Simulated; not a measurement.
Species: Gd VII. Configuration: [Kr] 4d9 4f5 5s2 5p6 (not the ground configuration).

Calculated with a radial shooting solver on a logarithmic mesh with Libxc functionals: scalar-relativistic Kohn-Sham, PBE, spin-polarised, spherical densities, finite nucleus; open shells are filled with parallel spins first (spin-orbit coupling, left out, can overturn this in heavy ions); Fermi nuclear charge, rms radius 5.1569 fm.

Energy parts (eV):
total: -306311.36
kinetic: 328911.88
electron-nucleus: -741609.54
Hartree: 113053.61
exchange-correlation: -6667.31

Orbitals (lengths in bohr, moments of r in powers of bohr; <r^-3> diverges for s and p1/2; r(max) is where P^2 peaks; r(90%) holds 90 % of the orbital's charge):
\begin{tabular}{lrrrrrr}
orbital & occ. & eigenvalue (eV) & <r^4> & <r^-3> & r(max) & r(90%) \\ \hline
1s up & 1 & -50196.56 & 1.141e-06 & - & 0.01392 & 0.0396 \\
1s down & 1 & -50196.55 & 1.141e-06 & - & 0.01392 & 0.0396 \\
2s up & 1 & -8375.149 & 0.0001816 & - & 0.07901 & 0.144 \\
2s down & 1 & -8374.513 & 0.0001815 & - & 0.07901 & 0.144 \\
2p up & 3 & -7464.831 & 0.0001357 & 11420 & 0.06395 & 0.134 \\
2p down & 3 & -7464.332 & 0.0001356 & 11420 & 0.06395 & 0.134 \\
3s up & 1 & -1937.967 & 0.007031 & - & 0.2243 & 0.358 \\
3s down & 1 & -1935.307 & 0.007002 & - & 0.2242 & 0.358 \\
3p up & 3 & -1655.932 & 0.007371 & 2395 & 0.2201 & 0.364 \\
3p down & 3 & -1653.250 & 0.007335 & 2401 & 0.2200 & 0.363 \\
3d up & 5 & -1283.472 & 0.005884 & 323.1 & 0.1801 & 0.345 \\
3d down & 5 & -1281.167 & 0.005844 & 323.8 & 0.1800 & 0.344 \\
4s up & 1 & -470.7228 & 0.1661 & - & 0.5140 & 0.786 \\
4s down & 1 & -463.9487 & 0.1668 & - & 0.5138 & 0.787 \\
4p up & 3 & -376.7911 & 0.2135 & 549.4 & 0.5355 & 0.838 \\
4p down & 3 & -370.1281 & 0.2151 & 547.4 & 0.5353 & 0.840 \\
4d up & 5 & -246.6626 & 0.3145 & 63.37 & 0.5535 & 0.926 \\
4d down & 4 & -240.1757 & 0.3210 & 62.94 & 0.5535 & 0.931 \\
4f up & 5 & -103.3553 & 0.7989 & 10.18 & 0.5405 & 1.16 \\
4f down & 0 & -97.4372 & 0.8989 & 9.954 & 0.5425 & 1.20 \\
5s up & 1 & -129.0359 & 3.938 & - & 1.137 & 1.73 \\
5s down & 1 & -126.5666 & 4.125 & - & 1.149 & 1.75 \\
5p up & 3 & -102.2894 & 6.155 & 103.8 & 1.251 & 1.94 \\
5p down & 3 & -100.4613 & 6.467 & 99.15 & 1.265 & 1.97 \\
\end{tabular}

The highest occupied level is 5p down at -100.46 eV. The density falls to 0.001 e/bohr^3 at r = 2.86 bohr. Spin moment in Bohr magnetons: 6. The electron density at the nucleus is 6.584e+05 e/bohr^3 (large components only). The spin density at the nucleus is 1.16 e/bohr^3 (1s -0.20, 2s -3.35, 3s -14.91, 4s 4.11, 5s 15.52).

Time and hardware: the run behind this took 0.19 s of wall time on one thread (processor not recorded).
